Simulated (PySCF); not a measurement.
Isomers of C5H8BFO2, from PBE0-D3(BJ)/def2-SVP geometry optimisation, gas phase (PySCF). One conformer each, no zero-point energy, no frequencies.

Question: Which isomer lies lowest at this level?
A. `[CH2:1]=[CH:2][C@@H:3]1[CH2:4][O:5][BH:6][O:7][C@@H:8]1[F:9]` with C1–C2–C3–C4 -112°, C2–C3–C4–O5 -174°, C3–C4–O5–B6 24°, C4–O5–B6–O7 0°, O5–B6–O7–C8 5°: A = 2790, B = 1324, C = 1080 MHz, dipole 2.83 D
B. `[CH2:1]=[C:2](/[CH:3]=[CH:4]\[F:5])[CH2:6][B:7]([OH:8])[OH:9]` with C1–C2–C3–C4 178°, C1–C2–C6–B7 100°, C2–C6–B7–O8 83°, C6–B7–O8–H 2°, C6–B7–O9–H 178°: A = 1940, B = 1424, C = 915.5 MHz, dipole 1.80 D
C. `[OH:1][B:2]([OH:3])[C@:4]12[CH2:5][C@:6]([F:7])([CH2:8]1)[CH2:9]2` with H–O1–B2–O3 0°, O1–B2–O3–H 0°, O1–B2–C4–C5 -65°: A = 3876, B = 995.2, C = 906.8 MHz, dipole 4.62 D
D. `[OH:1][B:2]([OH:3])[C:4]1=[CH:5][C@@H:6]([F:7])[CH2:8][CH2:9]1` with H–O1–B2–O3 0°, O1–B2–O3–H 177°, C4–C5–C6–F7 -136°, C5–C6–C8–C9 23°, C6–C8–C9–C4 -23°, B2–C4–C9–C8 -168°: A = 3454, B = 919.7, C = 749.7 MHz, dipole 1.33 D
E. `[F:1][C@@H:2]1[CH2:3][O:4][B:5]([CH:6]2[CH2:7][CH2:8]2)[O:9]1` with O4–B5–C6–C7 -143°, F1–C2–C3–O4 -102°, C2–C3–O4–B5 -10°, C3–O4–B5–C6 -178°, B5–C6–C7–C8 -108°: A = 3499, B = 1066, C = 926.4 MHz, dipole 1.52 D

Answer: D. That is `OB(O)C1=C[C@@H](F)CC1`, 15.6 kcal/mol below the next.

```tsv
SMILES	mapped SMILES	E (Eh)	relative (kcal/mol)	relative (kJ/mol)	dipole (D)
OB(O)C1=C[C@@H](F)CC1	[OH:1][B:2]([OH:3])[C:4]1=[CH:5][C@@H:6]([F:7])[CH2:8][CH2:9]1	-469.73784	0.0	0.0	1.33
F[C@@H]1COB(C2CC2)O1	[F:1][C@@H:2]1[CH2:3][O:4][B:5]([CH:6]2[CH2:7][CH2:8]2)[O:9]1	-469.71303	15.6	65.1	1.52
C=C(/C=C\F)CB(O)O	[CH2:1]=[C:2](/[CH:3]=[CH:4]\[F:5])[CH2:6][B:7]([OH:8])[OH:9]	-469.70813	18.6	78.0	1.80
C=C[C@@H]1COBO[C@@H]1F	[CH2:1]=[CH:2][C@@H:3]1[CH2:4][O:5][BH:6][O:7][C@@H:8]1[F:9]	-469.70142	22.9	95.6	2.83
OB(O)[C@]12C[C@](F)(C1)C2	[OH:1][B:2]([OH:3])[C@:4]12[CH2:5][C@:6]([F:7])([CH2:8]1)[CH2:9]2	-469.68081	35.8	149.7	4.62
```

As drawn, the lowest has a C=C bond outside aromatic rings, which the highest lacks; the highest has a four-membered ring, which the lowest lacks.

Timing: 5 timed runs behind this (PBE0-D3(BJ)/def2-SVP geometry optimisation; inputs of 17 atoms) took 61 s to 2.9 min of wall time each (median 2.1 min), on one thread of Arm Neoverse V1 or Arm Neoverse V2. The hosts were shared, so the times are rough.
